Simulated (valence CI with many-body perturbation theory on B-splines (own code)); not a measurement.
Hyperfine factors and g values of Rf⁴⁰⁺

Calculated by configuration interaction combined with many-body perturbation theory (CI+MBPT): four valence electrons over a frozen Dirac-Fock core [Kr] 4d10 4f14, radial functions for each j: 11 s, 11 p, 9 d, 7 f, 5 g, 2 h, 1 i, with the one-electron correlation potential Σ1, the two-electron term Σ2, the three-electron term Σ3, Breit, model QED; selected CI, second order for the rest (own B-spline code, finite nucleus).

No measured spectrum was set against this ion. As an estimate, large intervals hold to a few tenths of a per cent, small ones and those within an open d or f shell to about a per cent. The list stops below the first excitations out of the core. The start configuration was taken from a lighter ion of the sequence.

A/g_I is the dipole constant over the nuclear g factor μ/I (μ in nuclear magnetons, uniformly magnetised nucleus), B/Q the quadrupole constant per barn. Both hold the static response of the core; the bare values leave it out. Large factors of s and p1/2 electrons are usually good to 5 to 10 %; those of open d and f shells near neutrality can be off by tens of per cent, and small factors of p3/2, d and f electrons come from cancelling terms and can be off by a factor of two or in sign, in half-filled shells by more. B is blank for J = 1/2, where it vanishes, and for nearly pure S terms. Energies count from the lowest level. Levels with J = 0 are left out.

Levels are named by their leading jj configuration (3d3/2^4 stands for four electrons in 3d with j = 3/2), which in mixed levels can hold well under half, so a name can repeat and another be missing.

| Level | E (cm⁻¹) | g | A/g_I (MHz) | A/g_I bare | B/Q (MHz/b) | B/Q bare |
| --- | --- | --- | --- | --- | --- | --- |
| (5s^2 5p1/2 5p3/2) J=1 | 1281100 | 1.498 | -244000 | -238000 | 68200 | 65100 |
| (5s^2 5p1/2 5p3/2) J=2 | 1306700 | 1.169 | 356000 | 342000 | 126000 | 121000 |
| (5s 5p1/2^2 5p3/2) J=2 | 2033300 | 1.526 | 866000 | 832000 | 129000 | 123000 |
| (5s 5p1/2^2 5p3/2) J=1 | 2118700 | 1.119 | -743000 | -719000 | 80600 | 77100 |

The run behind this took 96 s (wall time) on one thread of Arm Neoverse V1. The host was shared with other jobs, which can slow a run.
